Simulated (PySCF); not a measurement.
The third ionisation energy along the halogens

All values are computed (PySCF 2.14, energy differences of UHF-based or UKS calculations, no spin-orbit coupling). Values in eV. The last column holds reference values (NIST; (s) semi-empirical, (t) theoretical, else measured). Unmarked ones compare directly (S terms, centres of terms, or small fine structure); those marked * lie between the lowest fine-structure levels and include a spin-orbit shift.

```json
{"element": "F (x2c-QZVPPall, spin-free X2C)", "configurations": "[He] 2s2 2p3 → [He] 2s2 2p2", "LDA": "63.180", "PBE0": "62.929", "MP2 (valence)": "62.888", "MP2 (valence and next inner shell)": "62.920", "SCS-MP2 (valence and next inner shell)": "62.640", "CCSD(T) (valence)": "62.666", "reference": "62.708 (s) *"}
{"element": "Cl (x2c-QZVPPall, spin-free X2C)", "configurations": "[Ne] 3s2 3p3 → [Ne] 3s2 3p2", "LDA": "39.659", "PBE0": "39.654", "MP2 (valence)": "39.656", "MP2 (valence and next inner shell)": "39.683", "SCS-MP2 (valence and next inner shell)": "39.477", "CCSD(T) (valence)": "39.620", "reference": "39.8 ± 0.11 (s) *"}
{"element": "Br (x2c-QZVPPall, spin-free X2C)", "configurations": "[Ar] 3d10 4s2 4p3 → [Ar] 3d10 4s2 4p2", "LDA": "35.304", "PBE0": "35.229", "MP2 (valence)": "35.209", "MP2 (valence and next inner shell)": "35.391", "SCS-MP2 (valence and next inner shell)": "35.182", "CCSD(T) (valence)": "35.198", "reference": "34.871 ± 0.019 *"}
{"element": "I (x2c-QZVPPall, spin-free X2C)", "configurations": "[Kr] 4d10 5s2 5p3 → [Kr] 4d10 5s2 5p2", "LDA": "30.506", "PBE0": "30.408", "MP2 (valence)": "30.342", "MP2 (valence and next inner shell)": "30.600", "SCS-MP2 (valence and next inner shell)": "30.400", "CCSD(T) (valence)": "30.351", "reference": "29.57 ± 0.025 *"}
{"element": "At (x2c-QZVPPall, spin-free X2C)", "configurations": "[Xe] 4f14 5d10 6s2 6p3 → [Xe] 4f14 5d10 6s2 6p2", "LDA": "28.863", "PBE0": "28.744", "MP2 (valence)": "28.637", "MP2 (valence and next inner shell)": "28.920", "SCS-MP2 (valence and next inner shell)": "28.723", "CCSD(T) (valence)": "n/a", "reference": "26.58 ± 0.05 (s) *"}
```

For At a determinant mixes LS terms or the coupling is close to jj, so these rows are model values.

"Valence" correlates the outer s and p shells and, in groups 3 to 12 and the f block, the outer d or f shell, open or full, or the next shell where the ion has no valence electron left; the wider scheme adds the next inner shell.
